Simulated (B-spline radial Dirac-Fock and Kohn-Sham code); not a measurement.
Neutral seaborgium: differential elastic cross section for electrons at 72.5 keV

These are calculated numbers from a radial B-spline solver; the model is relativistic (Dirac) partial waves in the static field of the Dirac-Fock atom with Furness-McCarthy exchange, without polarisation or absorption potentials.

Input file task.json (cfg lists n, l and occupation; rrms is the nuclear radius in fm):

```json
{"items": [{
  "Z": 106,
  "q": 0,
  "cfg": [[1, 0, 2], [2, 0, 2], [2, 1, 6], [3, 0, 2], [3, 1, 6], [3, 2, 10], [4, 0, 2], [4, 1, 6], [4, 2, 10], [4, 3, 14], [5, 0, 2], [5, 1, 6], [5, 2, 10], [5, 3, 14], [6, 0, 2], [6, 1, 6], [6, 2, 4], [7, 0, 2]],
  "A": 269,
  "rrms": 5.9666,
  "do": "elastic",
  "energies": [[72500.0, 0]],
  "theta": [0, 0.5, 1, 2, 4, 8, 12, 16, 24, 32, 45, 60, 75, 90, 105, 120, 135, 150, 165, 180]
}]}
```

Command: `python xray2_run.py task.json out`

```
θ (°)  dσ/dΩ (Å²/sr)  Sherman function
    0            227             0.000
  0.5            153             0.000
    1           70.6             0.000
    2           18.4             0.000
    4           2.80             0.000
    8          0.329             0.001
   12         0.0896            -0.001
   16         0.0361            -0.004
   24        0.00958            -0.008
   32        0.00348             0.010
   45        0.00103             0.105
   60       0.000406             0.180
   75       0.000236             0.023
   90       0.000174            -0.280
  105       0.000148            -0.530
  120       0.000137            -0.627
  135       0.000134            -0.575
  150       0.000133            -0.424
  165       0.000134            -0.222
  180       0.000135             0.000
```

The total elastic cross section is 0.371 Å², the first transport cross section 0.00384 Å² and the second, weighted with (3/2) sin²θ, 0.00745 Å². The mean deflection is ⟨1 − cos θ⟩ = 0.0103, and 0.24 % of the collisions scatter beyond 90°.

On this grid of angles the cross section has a minimum near 150°.
